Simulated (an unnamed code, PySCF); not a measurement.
Gas-phase reaction R1 → P1, each structure at its B3LYP-D3(BJ)/def2-TZVP stationary point, reached from a drawn start; harmonic modes at that level show minima.
R1, BClH6OSi (SMILES BO.[SiH3]Cl) (charge 0, multiplicity 1):
```tsv
atom	x (Å)	y (Å)	z (Å)
Si	-0.6141	0.2885	1.8066
Cl	1.3655	-0.3245	1.6017
H	-1.4445	-0.5691	0.9432
H	-0.6991	1.7025	1.4034
H	-0.9752	0.1181	3.2263
O	1.0520	-1.0185	-1.6564
B	0.2390	-0.0296	-2.0728
H	1.3031	-0.9490	-0.7243
H	-0.1151	0.8306	-1.3152
H	-0.1116	-0.0489	-3.2125
```
P1, BClH6OSi (SMILES BCl.O[SiH3]) (charge 0, multiplicity 1):
```tsv
atom	x (Å)	y (Å)	z (Å)
Cl	-1.0167	-1.4093	1.2282
B	-1.3890	-0.6033	-0.3668
H	-1.4996	-1.3424	-1.2903
H	-2.0105	0.4059	-0.2895
Si	1.1601	0.4418	-0.2045
O	0.8663	1.1905	1.2094
H	1.7252	1.4385	-1.1287
H	-0.1396	-0.0008	-0.8986
H	1.9386	-0.8051	-0.1211
H	0.3653	0.6842	1.8618
```

P less R. No zero-point or thermal terms. One arrangement of each flexible species, with no search for the lowest. No counterpoise correction.

Frozen-core correlation throughout.

Programs: unnamed code (Gaussian orbitals); PySCF for the D3/D4 terms. All values are computed, each at the level named.

Q: One of these levels gives 10.71 kcal/mol for the reaction energy. Which?
A. PBE-D3(BJ)/def2-TZVPPD
B. B3LYP-D3(BJ)/def2-TZVPPD
C. MP2/aug-cc-pV(T+d)Z
D. HF/aug-cc-pV(Q+d)Z

A: C, MP2/aug-cc-pV(T+d)Z. The others give 20.19 (HF/aug-cc-pV(Q+d)Z), 9.19 (PBE-D3(BJ)/def2-TZVPPD), 12.34 (B3LYP-D3(BJ)/def2-TZVPPD)

The unnamed code is an electronic-structure program.
